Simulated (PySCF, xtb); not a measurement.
CH5Ge2N, SMILES [CH]1=[N][GeH2][GeH2]1.

GFN2-xTB (xtb 6.7.1) at its own geometry gives an orbital gap of 2.56 eV and a dipole moment of 2.22 D.

The structure is a stationary point at B3LYP-D3(BJ)/def2-SVP. This is a generated structure with no PubChem entry under its InChIKey; it may be hypothetical.

Question: What does ωB97X/def2-TZVP (PySCF) give? (An estimate is asked for; the answer gives what the named calculation found.)

Answer: gap 10.21 eV (levels -8.82 and 1.38 eV), dipole 1.94 D.
